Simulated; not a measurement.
A set of 12 reactions (redistribution), with CCSD(T)/CBS values in kJ/mol:

```json
{"reaction": "`CC(C)[O][Al]([CH3])[F]` + `[Cl][InH2]` → `CC(C)[O][Al]([F])[Cl]` + `[CH3][InH2]`", "ΔE": "3.1"}
{"reaction": "`S[SiH2][SnH3]` + `O[SiH2][SiH2]O[SiH3]` → `O[SiH2][SiH2][SnH3]` + `[SiH3]O[SiH2]S`", "ΔE": "-34.2"}
{"reaction": "`[NH2][Ga]([F])[SH]` + `[NH2][Mo](=[S])(=[S])[Cl]` → `[F][Ga]([SH])[Cl]` + `[NH2][Mo]([NH2])(=[S])=[S]`", "ΔE": "5.7"}
{"reaction": "`C[NH][Ga]([SH])[Cl]` + `ClBCl` → `[SH][GaH][Cl]` + `CNB(Cl)Cl`", "ΔE": "-91.7"}
{"reaction": "`N[SiH](N)[Ga]([F])[Cl]` + `[SiH3]Br` → `N[SiH](N)[SiH3]` + `[F][Ga]([Cl])[Br]`", "ΔE": "18.1"}
{"reaction": "`B[Si@@H]1C[C@H]1F` + `FC[SiH](F)Cl` → `BC[SiH](F)Cl` + `F[C@H]1C[Si@@H]1F`", "ΔE": "-263.2"}
{"reaction": "`N[SiH2][GaH2]` + `C[SiH2][SiH](O)F` → `C[SiH2][GaH2]` + `N[SiH2][SiH](O)F`", "ΔE": "2.1"}
{"reaction": "`[SiH3][N]([SiH3])[GeH]` + `CS[Si]S` → `C[S][GeH]` + `[SiH3]N([SiH3])[Si]S`", "ΔE": "-24.3"}
{"reaction": "`O[SiH](O)[GeH3]` + `C[NH][In]([CH3])[F]` → `[CH3][In]([F])[GeH3]` + `CN[SiH](O)O`", "ΔE": "-116.9"}
{"reaction": "`O=C[SiH](Cl)O[SiH3]` + `OB(O)O[SiH3]` → `[SiH3]O[SiH](Cl)O[SiH3]` + `O=CB(O)O`", "ΔE": "-31.5"}
{"reaction": "`CC1[SiH2]B1Cl` + `O[SiH2]N[SiH](O)F` → `CC1[SiH2]B1F` + `O[SiH2]N[SiH](O)Cl`", "ΔE": "23.4"}
{"reaction": "`C=C[SiH2]CN` + `FBB(F)F` → `NC[SiH2]BF` + `C=CB(F)F`", "ΔE": "-29.8"}
```

Computed with an electronic-structure code on PBE0-D4/def2-TZVP structures; ΔE is electronic, products minus reactants. CCSD(T)/CBS is the MP2 limit (def2-TZVPP, def2-QZVPP) plus CCSD(T) − MP2 in def2-TZVPP, frozen cores. This one scheme is used for every species. Functionals use def2-TZVPP. B3LYP here is the variant with VWN-RPA as its local correlation; programs differ in this. Elements past krypton have def2 core potentials. For Br, Ga, Ge, In, Mo, Sn outer-core shells are correlated without core-valence functions, which leaves a few kJ/mol of doubt a bond. Scalar relativity is left out up to krypton. Each species was taken in one conformer, which may not be the lowest.

(1) Give the mean, mean absolute and largest difference (level minus CCSD(T)/CBS, kJ/mol) for: PBE-D4, r2SCAN-D4, ωB97M-V, B2PLYP, PBE, B3LYP, MP2/def2-TZVPP, SCS-MP2/def2-TZVPP, CCSD/def2-TZVPP, CCSD(T)/def2-TZVPP, HF/def2-QZVPP, SCS-MP2/def2-QZVPP, HF/CBS(def2), CCSD/CBS(def2). (An estimate is asked.)

The largest T1 diagnostic in the set is 0.025, for `[NH2][Mo]([NH2])(=[S])=[S]` (customary mark 0.02).

CCSD(T)/CBS is a level of theory with its own doubt, and the functionals carry their triple-zeta basis error, so these figures describe this set and don't rank the functionals.

Results:

(1) The calculation gave: 
```tsv
level	mean	mean absolute	largest
PBE-D4	1.9	8.1	37.6
r2SCAN-D4	-1.6	5.7	16.0
ωB97M-V	-3.0	4.4	-11.7
B2PLYP	0.1	2.3	5.9
PBE	2.4	8.2	38.7
B3LYP	0.4	5.8	17.5
MP2/def2-TZVPP	-0.4	4.8	16.1
SCS-MP2/def2-TZVPP	0.2	3.9	10.7
CCSD/def2-TZVPP	-2.2	2.7	-10.5
CCSD(T)/def2-TZVPP	-1.2	2.5	-10.5
HF/def2-QZVPP	-5.3	8.9	-20.6
SCS-MP2/def2-QZVPP	0.7	4.0	13.5
HF/CBS(def2)	-5.3	8.9	-20.6
CCSD/CBS(def2)	-1.0	1.6	-6.0
```

Wall-clock times of runs on species here (4 to 17 atoms): PBE-D4/def2-TZVPP single point (48 runs), 0.7 to 17 s each on 2 to 4 threads, plus one NVIDIA H100 GPU for 6 of the runs; r2SCAN-D4/def2-TZVPP single point (48 runs), 1.6 to 19 s each on 2 to 4 threads, plus one NVIDIA H100 GPU for 6 of the runs; B97M-V/def2-TZVPP single point (35 runs), 2.2 to 20 s each on 2 to 4 threads, plus one NVIDIA H100 GPU for 2 of the runs; wB97M-V/def2-TZVPP single point (48 runs), 3 to 34 s each on 2 to 4 threads, plus one NVIDIA H100 GPU for 6 of the runs; PBE0-D4/def2-TZVP relaxation (48 runs), 4 s to 3.7 min each on 2 to 4 threads, plus one NVIDIA H100 GPU for 7 of the runs; PBE0-D4/def2-TZVP vibrational analysis (34 runs), 5.5 s to 7.4 min each on 2 to 4 threads, plus one NVIDIA H100 GPU for 2 of the runs. They ran on various AMD EPYC, Arm Neoverse and Intel Xeon processors (where recorded). Some hosts and some GPUs were shared, and the program was a development build.
